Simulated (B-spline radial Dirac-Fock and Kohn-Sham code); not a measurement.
Form factor and incoherent scattering function of Md¹³⁺

System: Md¹³⁺ in the configuration [Xe] 4f14 5d10 5f6 6s2 6p2.

The computed values come from a radial atomic solver: configuration-average Dirac-Fock orbitals. f₀ is the Fourier transform of the spherical electron density, S the Waller-Hartree incoherent function, and s = sin θ/λ. The electron scattering factor follows from the Mott-Bethe formula f_e = 0.023934 Å⁻¹·(Z − f₀)/s².

| s (Å⁻¹) | f₀ | S | f_e (Å) |
| --- | --- | --- | --- |
| 0 | 88.000 | 0.000 | – |
| 0.06 | 87.378 | 0.587 | 90.563 |
| 0.07 | 87.156 | 0.794 | 67.620 |
| 0.09 | 86.616 | 1.289 | 42.503 |
| 0.11 | 85.952 | 1.885 | 29.765 |
| 0.14 | 84.741 | 2.936 | 19.854 |
| 0.17 | 83.299 | 4.132 | 14.659 |
| 0.21 | 81.073 | 5.866 | 10.815 |
| 0.25 | 78.578 | 7.670 | 8.586 |
| 0.31 | 74.514 | 10.351 | 6.596 |
| 0.38 | 69.593 | 13.303 | 5.206 |
| 0.46 | 64.114 | 16.418 | 4.172 |
| 0.57 | 57.314 | 20.392 | 3.218 |
| 0.7 | 50.629 | 24.810 | 2.460 |
| 0.86 | 44.168 | 29.855 | 1.839 |
| 1.05 | 38.285 | 35.256 | 1.361 |
| 1.29 | 32.527 | 41.169 | 0.985 |
| 1.58 | 26.951 | 46.786 | 0.710 |
| 1.94 | 21.499 | 52.050 | 0.506 |
| 2.38 | 16.984 | 57.314 | 0.355 |
| 2.92 | 13.924 | 62.805 | 0.244 |
| 3.59 | 11.650 | 68.112 | 0.166 |
| 4.4 | 9.265 | 72.477 | 0.113 |

f₀ starts at the number of electrons, 88, and has fallen to half at s ≈ 0.87 Å⁻¹. The sum of ⟨r²⟩ over the electrons is 23.65 bohr². For an ion f_e diverges as s goes to zero, because of the net charge.
